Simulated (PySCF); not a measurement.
Heteroatom series: fused [3,2-b] biheterole. Isolated molecules, 0 K electronic values unless said otherwise. Strings in code marks are SMILES.

The four lowest singlet excitations (Tamm–Dancoff). Level of theory: PBE-D3(BJ)/def2-TZVP // PBE-D3(BJ)/def2-SVP (PySCF). Excitations are Tamm–Dancoff values on a coarser integration grid. The basis has no diffuse functions, so Rydberg states are missing or too high.

| state | energy (eV) | wavelength (nm) | oscillator strength |
|---|---|---|---|
| S1 | 3.29 | 377 | 0.188 |
| S2 | 4.05 | 306 | 0.000 |
| S3 | 4.16 | 298 | 0.000 |
| S4 | 4.67 | 265 | 0.003 |

**Question.** Identify which member gives these states.
A) `c1cc2[nH]ccc2[nH]1`
B) `C1=CC2=C(C=CC2)C1`
C) `C1=CC2=C(C=C[SiH2]2)[SiH2]1`
D) `C=C1C=CC2=C1C=CC2=C`

**Answer.** C, `C1=CC2=C(C=C[SiH2]2)[SiH2]1`
